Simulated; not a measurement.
```yaml
crystal:
  periodic: [false, false, false]
  atoms:
    - {symbol: Sn, position_ang: [-0.652269, 1.956451, -1.056880]}
    - {symbol: Sn, position_ang: [-0.485001, 1.611720, 2.783445]}
    - {symbol: Sn, position_ang: [2.267126, 0.062976, 0.471252]}
    - {symbol: Sn, position_ang: [0.875496, -1.127417, -2.924472]}
    - {symbol: Sn, position_ang: [-2.605506, -0.705009, 1.000857]}
    - {symbol: Sn, position_ang: [-0.252875, -2.867024, 0.032150]}
    - {symbol: S, position_ang: [2.006330, -2.467422, -0.988932]}
    - {symbol: S, position_ang: [-0.005246, -0.970435, 1.931707]}
    - {symbol: S, position_ang: [-1.416912, -0.807438, -1.416007]}
    - {symbol: S, position_ang: [-2.541224, 1.798564, 1.184413]}
    - {symbol: S, position_ang: [1.790882, 1.030708, -1.951554]}
    - {symbol: S, position_ang: [1.019210, 2.484326, 0.934031]}
basis:
  gaussian: {orbitals: def2-TZVP}
magnetization: {spin_polarized: true, initial_magnetization: 2}
hamiltonian: {xc: pbe0, dispersion: d4}
scf: {omitted_lower_state_checks: [starts]}
output: {orbitals: {seedname: orbitals}}
```

```sh
$ dft run in.yaml --threads 4 --pin off --events-out ev --progress --plain --max-ram 6963MiB
```

(1) Does this run fit into the memory that it is given?

Results:

(1) No. It has 522 basis functions, and the program plans for 13 GiB where 7 GiB are given.

Run time: the PBE0-D4/def2-TZVP single point behind this (12 atoms in its input) lasted 24 s of wall time on 4 threads of Arm Neoverse V2. The host was shared, and the program was a development build.
